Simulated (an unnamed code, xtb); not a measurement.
## Redistribution: CBr2F2 + CH2BrCl → CBrClF2 + CH2Br2

Species: CBr2F2 `FC(F)(Br)Br`, singlet; CH2BrCl (bromochloromethane) `ClCBr`, singlet; CBrClF2 `FC(F)(Cl)Br`, singlet; CH2Br2 (dibromomethane) `BrCBr`, singlet. The partners trade Br for Cl; both sit on C, so the bond types are kept.

Shapes, held fixed at every level: PBE0-D4/def2-TZVP. Programs: unnamed code, xtb 6.7.1. The zero-point and thermal change to 298 K, harmonic and unscaled (PBE0-D4/def2-TZVP), is -0.2 kJ/mol.

**The experiment to reproduce.** Tabulated heats of formation (Active Thermochemical Tables): CBr2F2 -384.5; CH2BrCl -44.7; CBrClF2 -442.2; CH2Br2 +3.1 kJ/mol, which give ΔH(298 K) = -9.9 kJ/mol.

| level | kind | ΔH (kJ/mol) | computed − measured | core time (all species) |
| --- | --- | --- | --- | --- |
| GFN0-xTB | semi-empirical | -8.3 | +1.6 | – |
| HF/def2-SVP | Hartree–Fock | -15.3 | -5.4 | – |
| SPW92/def2-TZVPP | LDA | -7.1 | +2.8 | 11 s |
| B3LYP-D4/def2-TZVPP | global hybrid | -6.5 | +3.4 | 42 s |
| BHLYP-D4/def2-TZVPP | global hybrid | -8.4 | +1.5 | 31 s |
| MP2/def2-TZVPP | perturbation theory | -9.7 | +0.2 | – |
| CCSD(T)/def2-SVP | coupled cluster or CI | -14.6 | -4.7 | 32 s |
| CCSD(T)/def2-TZVPP | coupled cluster or CI | -9.5 | +0.4 | 5.2 min |

Nearest: MP2/def2-TZVPP (+0.2); farthest: HF/def2-SVP (-5.4). 8 of 8 levels lie within 10 kJ/mol. Relativity is left out for Br unless named. Correlated rows may include outer-core shells of Br, which these sets cover unevenly. Core time is wall time times threads, on shared x86 and Arm servers, and rough.

Timing: runs on various AMD EPYC, Arm Neoverse and Intel Xeon processors (where recorded). For example: PBE0-D4/def2-TZVP vibrational analysis in the unnamed code (4 runs, 5 atoms), 15 to 61 s each on 2 to 4 threads. Some hosts were shared with other jobs. The unnamed code was a development build.
